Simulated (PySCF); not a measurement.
HBF, charge +1, singlet, at a GFN2-xTB geometry (a state made from the parent by changing its charge).

The PySCF input:
```python
from pyscf import gto, scf, dft, solvent

mol = gto.M(
    atom='''
B    -0.00000000   -0.00000000   -0.64034455
F     0.00000000    0.00000000    0.55728834
H    -0.00000000   -0.00000000   -1.81387235
''',
    basis='def2-svp',
    charge=1,
    verbose=3,
)

mf = dft.RKS(mol)
mf.xc = 'pbe'
mf = mf.PCM()
mf.with_solvent.method = 'IEF-PCM'
mf.with_solvent.eps = 8.93
mf.with_solvent.vdw_scale = 1.4
mf.kernel()
```

### Question
Estimate the Mulliken (on the basis functions themselves) charges in atom order that PBE/def2-SVP, IEF-PCM(dichloromethane) in PySCF returns for this input.

### Answer
B1 0.47, F2 0.33, H3 0.20

### Question
Predict the nuclear repulsion energy from PBE/def2-SVP, IEF-PCM(dichloromethane).

### Answer
24.1466 Eh

### Question
Estimate the HOMO-LUMO gap that PBE/def2-SVP, IEF-PCM(dichloromethane) returns for this input.

### Answer
9.84 eV

### Question
Estimate the HOMO energy that PBE/def2-SVP, IEF-PCM(dichloromethane) returns for this input.

### Answer
-15.74 eV

### Question
Predict the number of basis functions from PBE/def2-SVP, IEF-PCM(dichloromethane).

### Answer
33

### Question
What is the computed total energy (PBE/def2-SVP, IEF-PCM(dichloromethane))?

### Answer
-124.8046 Eh
